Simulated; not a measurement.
Input (wB97X-V/def2-TZVPD):

Input:
```yaml
crystal:
  periodic: [false, false, false]
  atoms:
    - {symbol: Ca, position_ang: [-0.00000000, -0.00000000, -1.03020627]}
    - {symbol: S, position_ang: [0.00000000, 0.00000000, 1.28775783]}
basis:
  gaussian:
    orbitals: def2-TZVPD
hamiltonian:
  xc: {name: wB97X-V}
magnetization: {spin_polarized: true, initial_magnetization: 2}
```

Output:

```
Functional definition: wB97X-V
integrals: 0.04 GiB planned
670 factors; their error is unknown
integrals: 0.07 GiB planned
177 factors; integrals over basis functions are off by at most 8.3e-5 eV
mean field: 0.48 GiB planned
mean field evaluation 1: about -29267.3329 eV, gradient 1.1e1 eV
mean field evaluation 2: about -29268.1296 eV, gradient 7.6e0 eV
mean field evaluation 4: about -29268.4230 eV, gradient 5.6e-1 eV
mean field evaluation 8: about -29268.4733 eV, gradient 1.2e-1 eV
mean field evaluation 16: about -29268.4742 eV, gradient 5.2e-4 eV
mean field evaluation 32: about -29268.4742 eV, gradient 5.9e-6 eV
mean field -29268.47417217 eV, -1075.5965869428 hartree, gradient 5.9e-6 eV, S^2 2.003658; 1 other end points of the search recorded, 0 dependent functions left out
reference -29268.47417277 eV, -1075.5965869651 hartree; 19, 17 occupied and 63, 65 virtual orbitals, 670 factors
Total energy: -29268.47417277 eV, -1075.5965869651 hartree
```

This state (charge 0, triplet) is run at the relaxed geometry of the species with charge 0 and multiplicity 1, and is a spin state other than that species' own.
